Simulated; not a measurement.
Consider the cleavage of the B–B bond: `ClBB[SeH]` + acetic acid → `CC(=O)OBCl` + `B[SeH]`.

Program: an electronic-structure code. Geometries: PBE0-D4/def2-TZVP. ΔE: electronic, gas phase. CCSD(T)/CBS adds triple-zeta CCSD(T) − MP2 to the extrapolated MP2 energy (def2 sets, frozen cores). Functionals use def2-TZVPP. HSE06 is defined as in plane-wave codes. For Se outer-core shells are correlated without core-valence functions, which leaves a few kJ/mol of doubt a bond. Scalar relativity is left out up to krypton. One conformer a species, not always the lowest.

| level | ΔE (kcal/mol) | difference from CCSD(T)/CBS |
| --- | --- | --- |
| HSE06-D4 | -24.9 | 2.4 |
| BHLYP-D4 | -28.5 | -1.2 |
| CAM-B3LYP-D4 | -28.5 | -1.2 |
| ωB97M-V | -28.0 | -0.7 |
| B2PLYP | -28.2 | -0.9 |
| PBE | -24.1 | 3.2 |
| revPBE | -23.5 | 3.8 |
| BLYP | -26.9 | 0.4 |
| r2SCAN | -26.5 | 0.8 |
| r2SCAN0 | -26.9 | 0.4 |
| BHLYP | -29.0 | -1.7 |
| MP2/def2-SVP | -31.6 | -4.3 |
| SCS-MP2/def2-TZVPP | -28.9 | -1.6 |
| CCSD(T)/def2-TZVPP | -27.8 | -0.5 |
| HF/def2-QZVPP | -30.8 | -3.5 |
| MP2/def2-QZVPP | -28.2 | -0.9 |
| CCSD(T)/CBS | -27.3 | 0 |

Q: What do rigid-rotor, harmonic-oscillator terms from PBE0-D4/def2-TZVP frequencies (298.15 K, 1 bar) make of the CCSD(T)/CBS value? (Best estimate.)

A: Computed: ΔZPE = -1.1 kcal/mol, ΔH = -28.3 kcal/mol, ΔS = -10 J/(mol·K), ΔG = -27.6 kcal/mol.

Largest T1 diagnostic among the species: 0.015.

In def2-TZVPP, CCSD(T) changes the Hartree–Fock value by +2.8 kcal/mol (the triples alone add +0.1 kcal/mol) and MP2 changes it by +2.1 kcal/mol. From PBE to PBE0 (25 % exact exchange), in def2-TZVPP and without D4, ΔE moves by −1.0 kcal/mol. At CCSD(T), def2-SVP lies −3.5 kcal/mol from the extrapolated value and def2-TZVPP −0.5 kcal/mol.

CCSD(T)/CBS has its own doubt, a few kJ/mol and more with outer-core shells, so smaller differences from it don't rank the levels.

Wall-clock times of runs on species here (5 to 10 atoms): HSE06-D4/def2-TZVPP single point, 1.5 s on 2 threads; CCSD(T)/def2-SVP single point (4 runs), 0.95 to 5.5 s each on 2 to 4 threads; MP2/def2-QZVPP single point (3 runs), 8.5 to 17 s each on 2 to 4 threads; CCSD(T)/def2-QZVPP single point, 3.2 min on 2 threads. They ran on Arm Neoverse V2 or Intel Xeon at 2.6 GHz (where recorded). Some hosts were shared with other jobs. The program was a development build.
